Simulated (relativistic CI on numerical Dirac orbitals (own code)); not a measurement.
## Radial parameters of Sg⁴⁴⁺

Computed by Dirac-Coulomb-Breit CI, separate exchange-only KLI orbitals for each configuration, QED by a radiative potential, unscaled Slater integrals (own radial code, finite nucleus).

Slater integrals F^k, G^k are unscaled and averaged over j, outside the closed core [Kr] 4d10; ζ comes from projecting the Hamiltonian with its Breit term on Σ l·s of the shell.

- 4f¹⁴5s5p: G^1(5s,5p) = 256750, ζ(5p) = 1.023e+06 cm⁻¹; <r>(5s) = 0.4657, <r^2>(5s) = 0.2422, <r>(5p) = 0.5057, <r^2>(5p) = 0.2871 (bohr units).
- 4f¹⁴5s5d: G^2(5s,5d) = 178980, ζ(5d) = 108190 cm⁻¹; <r>(5s) = 0.4657, <r^2>(5s) = 0.2422, <r>(5d) = 0.5402, <r^2>(5d) = 0.329 (bohr units).
- 4f¹⁴5s5f: G^3(5s,5f) = 141000, ζ(5f) = 20978 cm⁻¹; <r>(5s) = 0.4656, <r^2>(5s) = 0.2422, <r>(5f) = 0.5549, <r^2>(5f) = 0.3498 (bohr units).

Averages of the first 10 configurations, taken without configuration mixing, which lowers the lowest level and can move excited configurations by several eV; other configurations of the list can lie among them:

```json
{"Configuration": "4f¹⁴5s²", "Parity": "even", "States": "1", "Average energy above the lowest level (eV)": "1.1"}
{"Configuration": "4f¹⁴5s5p", "Parity": "odd", "States": "12", "Average energy above the lowest level (eV)": "221.7"}
{"Configuration": "4f¹⁴5s5d", "Parity": "even", "States": "20", "Average energy above the lowest level (eV)": "458.7"}
{"Configuration": "4f¹⁴5s5f", "Parity": "odd", "States": "28", "Average energy above the lowest level (eV)": "661.9"}
{"Configuration": "4f¹⁴5s5g", "Parity": "even", "States": "36", "Average energy above the lowest level (eV)": "840.5"}
{"Configuration": "4f¹⁴5p5d", "Parity": "odd", "States": "60", "Average energy above the lowest level (eV)": "684.5"}
{"Configuration": "4f¹³5s²5p", "Parity": "even", "States": "84", "Average energy above the lowest level (eV)": "551.4"}
{"Configuration": "4f¹⁴5p²", "Parity": "even", "States": "15", "Average energy above the lowest level (eV)": "451.2"}
{"Configuration": "4f¹³5p³", "Parity": "even", "States": "280", "Average energy above the lowest level (eV)": "1011.3"}
{"Configuration": "4f¹⁴5d²", "Parity": "even", "States": "45", "Average energy above the lowest level (eV)": "920.5"}
```

Run time: the calculation behind this needed 2.9 s of wall time on one thread of Arm Neoverse N1. The host was shared with other jobs, which can slow a run.
